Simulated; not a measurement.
Values are calculated unless marked as measured or tabulated.
Pu I, configuration [Rn] 5f5.5 7s2 7p0.5 (fractional occupations, a model configuration). Code: a radial shooting solver on a logarithmic mesh with Libxc functionals. Model: scalar-relativistic Kohn-Sham, PBEsol, spin-polarised, spherical densities, point nucleus; open shells are filled with parallel spins first (spin-orbit coupling, left out, can overturn this in heavy ions).

X-ray form factor f0, the Fourier transform of the density (f0(0) = 94):

| sin(theta)/lambda (1/angstrom) | f0 (electrons) |
|---|---|
| 0.05 | 92.193 |
| 0.1 | 88.237 |
| 0.15 | 83.740 |
| 0.2 | 79.158 |
| 0.25 | 74.641 |
| 0.3 | 70.342 |
| 0.4 | 62.770 |
| 0.5 | 56.537 |
| 0.6 | 51.294 |
| 0.8 | 42.837 |
| 1 | 36.383 |
| 1.25 | 30.157 |
| 1.5 | 25.184 |
| 2 | 18.209 |

The calculation behind this took 0.51 s of wall time on one thread (processor not recorded).
